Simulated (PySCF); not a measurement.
**C2H3F3Zn: core ionisation energies**

ZnMe(CF3), C₂H₃F₃Zn (singlet state).
Cartesian coordinates in Å at the PBE0-D3(BJ)/def2-SVP level; atoms count from 1:
```xyz
9
C2H3F3Zn angstrom
Zn     0.0093   -0.0179    0.0727
C      0.0030   -0.0356    2.0069
H     -0.8403    0.5522    2.4032
H      0.9335    0.3956    2.4086
H     -0.0898   -1.0624    2.3947
C      0.0255    0.0149   -1.9358
F     -1.0547   -0.5779   -2.4839
F      1.0979   -0.6100   -2.4651
F      0.0484    1.2716   -2.4270
```

The calculation used delta-SCF UKS SCAN, pcX-2 on the ionised atom (unc-x2c-TZVPall on a metal), pcseg-1 elsewhere, spin-free X2C (PySCF 2.14.0). These are vertical core ionisation energies against the vacuum level, from separate self-consistent calculations with and without the core hole.

Task: What binding energy does each computed site have?

Result: 
| atom(s) | bonded to | level | binding energy (eV) | above the level's lowest (eV) | count |
| --- | --- | --- | --- | --- | --- |
| F7/F8/F9 | C | F 1s | 693.22 | 0.00 | 3 |
| C6 | 3 F and Zn | C 1s | 296.67 | +6.44 | 1 |
| C2 | 3 H and Zn | C 1s | 290.23 | 0.00 | 1 |

Lowest listed C 1s: C2, bonded to 3 H and Zn. Highest, 6.44 eV above it: C6, bonded to 3 F and Zn.

Task: What is the longest wavelength that can ionise C 1s of C6 vertically?

Result: λ = hc/E = 12398.42 eV Å / 296.67 eV = 41.792 Å.

The first atom of each set that the bonding makes equivalent was ionised and stands for the set. Not every level is listed. No level of zinc is listed. Isolated species at its PBE0-D3(BJ)/def2-SVP geometry, gas phase. Metal 2p energies of this one-determinant scheme are less reliable than its 1s energies.

Timing: the PySCF run behind this (9 atoms in its input) took 24 s of wall time on one thread of Intel Xeon at 2.6 GHz, with a peak memory of 0.51 GiB. The host was shared with other jobs.
